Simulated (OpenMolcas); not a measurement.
Cu2+ with 6 ligands (hydrogen cyanide (N-bound)) in octahedral coordination (Oh). Ligand basis ANO-RCC-VDZP.

```
Program             : OpenMolcas 26.06
Method              : SS-CASPT2, IPEA 0.25 Eh, imaginary shift 0.1 Eh (closed shells correlated: 3s 3p and the ligand valence shells)
Basis               : ANO-RCC-VTZP [6s5p3d2f1g]
Scalar Hamiltonian  : DKH2, point nucleus
Active space        : 9 electrons in 5 orbitals (3d)
State averaging     : 2S+1 = 2 even, 5 roots
Spin-orbit coupling : RASSI with atomic mean-field integrals over the reference wave functions
```

All ligands move together. At R = 2.11 Å |10Dq| is 8859 cm-1, and at R = 2.22 Å it is 6281 cm-1.

Q: A third run gives 11441 cm-1. What distance was it run at?

A: With a power law R^-n the two known points give n = -ln(6281 / 8859) / ln(2.22 / 2.11) = 6.77. Then R = 2.11 × (8859 / 11441)^(1/6.77) = 2.032 Å. The run was at 2.03 Å, so the estimate is off by +0.002 Å.

Over all roots computed the reference weight is 0.57 in R = 2.03, 0.57 in R = 2.11, 0.57 in R = 2.22; a low but even weight reflects the number of correlated electrons. An orbital doublet at a regular site is open to a Jahn-Teller distortion, which this geometry leaves out. A single d shell leaves out the double-shell effect, which counts most for late 3d ions, where the CASPT2 field can be off either way by tens of per cent. Ligand-to-metal charge-transfer states are missing. With one d shell and no ligand orbital active, 10Dq can be off by tens of per cent for divalent 3d ions, low with halides held by bare charges and at times high in hosts, and the orbital part of g and χT goes as 1/10Dq. No π* orbital is active, which lowers the field, and the bond length is a model value, so 10Dq can be off either way by tens of per cent, and charge-transfer states below the high d-d states are missing. Free-ion shares, where given, are those of the reference states; single-state CASPT2 does not remix them. No measured value stands beside these numbers; the geometry was imposed, not optimised, and the real ion may take another.

Run times: 3 timed runs behind this (inputs of 19 atoms) took 95 s to 2.2 min of wall time each, on one thread of Arm Neoverse V1. Launch command: `OMP_NUM_THREADS=1 MOLCAS_MEM=2457 MOLCAS_PROJECT=a pymolcas a.inp > a.log`. The machines were shared, so the times are rough.
